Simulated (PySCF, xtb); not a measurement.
Ligand exchange on a metal centre used in film growth or etching (Zn N(CH3)2-H). All species are isolated molecules in the gas phase. One relaxed conformer stands for each flexible species; it need not be the lowest.

Quantity: redistribution energy (mixed species minus the weighted end members), in kJ/mol.

Level 1: B3LYP-D3(BJ)/def2-TZVP // PBE-D3(BJ)/def2-SVP (PySCF)
Level 2: PBE-D3(BJ)/def2-TZVP // PBE-D3(BJ)/def2-SVP (PySCF)
Level 3: B3LYP/3-21G // PBE-D3(BJ)/def2-SVP (PySCF)
Level 4: GFN2-xTB (xtb)

| species | level 2 | level 3 | level 4 |
|---|---|---|---|
| 1 of 2 N(CH3)2 replaced by H: [Zn(N(CH3)2)(H)] | -6.84 | -11.27 | 1.75 |

What does level 1 give for each?


- 1 of 2 N(CH3)2 replaced by H: [Zn(N(CH3)2)(H)]: -6.02
